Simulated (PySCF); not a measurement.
Multinuclear NMR of C5H9NO3Si

Atoms are numbered as in `[CH3:1][O:2][CH2:3][c:4]1[n:5][o:6][cH:7][c:8]1[O:9][SiH3:10]` (H(Xn): hydrogen on atom n).

Level of theory: structure optimised with GFN2-xTB, NMR shieldings at PBE0/pcSseg-1/GIAO, in PySCF 2.14.0 with density-fitted response routines (no solvent model, relativity neglected, equivalent nuclei averaged, a single conformation).

(1) Where does ²⁹Si resonate?

(2) What are the ¹⁵N shifts?

(3) Predict the ¹⁷O NMR data.

## Answers

(1) 
| atoms | environment | σ (ppm) | δ (ppm) |
| --- | --- | --- | --- |
| Si10 | silicon bonded to O, 3 H | 383.0 | -34.9 |

Shieldings were converted by a linear fit to measured shifts: ²⁹Si: δ = 279.94 − 0.822σ (rms 8.9 ppm, 72 shifts, 25.8 ppm with the 6 outliers that the fit left out vs TMS, solution or neat liquid). Occasional misses reach two or three times the rms, and more in compound classes unlike the fitted ones.

On a 300 MHz spectrometer ²⁹Si resonates near 59.6 MHz, so 1 ppm is 59.6 Hz.

(2) 
| atoms | environment | σ (ppm) | δ (ppm) |
| --- | --- | --- | --- |
| N5 | pyridine-type nitrogen of an azole | -145.7 | -13.8 |

Shieldings were converted by a linear fit to measured shifts: ¹⁵N: δ = -148.07 − 0.921σ (rms 6.3 ppm, 71 shifts vs CH3NO2, solution or neat liquid). Occasional misses reach two or three times the rms, and more in compound classes unlike the fitted ones.

On a 500 MHz spectrometer ¹⁵N resonates near 50.7 MHz, so 1 ppm is 50.7 Hz.

(3) 
```csv
atoms,environment,σ (ppm),δ (ppm)
O6,aromatic ring oxygen,-30.8,294.8
O9,"oxygen bonded to C, Si",289.4,3.0
O2,ether oxygen,313.3,-18.6
```

Shieldings were converted by a linear fit to measured shifts: ¹⁷O (scatter 10.7 ppm rms, 12.2 ppm with the 3 outliers that the fit left out vs liquid water, solution or neat liquid). A few per cent of atoms miss by over 2 rms, more outside the fitted compound classes.

On a 400 MHz spectrometer ¹⁷O resonates near 54.2 MHz, so 1 ppm is 54.2 Hz.

Timing: the PBE0/pcSseg-1 NMR shielding run behind this (19 atoms in its input) took 1.7 min of wall time on one thread of Arm Neoverse N1, with a peak memory of 1.1 GiB. The host was shared with other jobs, which can slow a run.
